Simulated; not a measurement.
Values are calculated unless marked as measured or tabulated.
Species: S IV. Configuration: [Ne] 3s2 3p1 (the NIST ground configuration). Code: a radial shooting solver on a logarithmic mesh with Libxc functionals. Model: non-relativistic Kohn-Sham, exchange-only r2SCAN, spin-unpolarised, spherical densities, point nucleus; meta-GGA in the generalised Kohn-Sham scheme.

X-ray form factor f0, the Fourier transform of the density (f0(0) = 13):

sin(theta)/lambda (1/angstrom),f0 (electrons)
0.05,12.807
0.1,12.275
0.15,11.519
0.2,10.674
0.25,9.852
0.3,9.116
0.4,7.938
0.5,7.027
0.6,6.222
0.8,4.744
1,3.535
1.25,2.511
1.5,1.922
2,1.405

The calculation behind this took 0.08 s on one thread (processor not recorded).
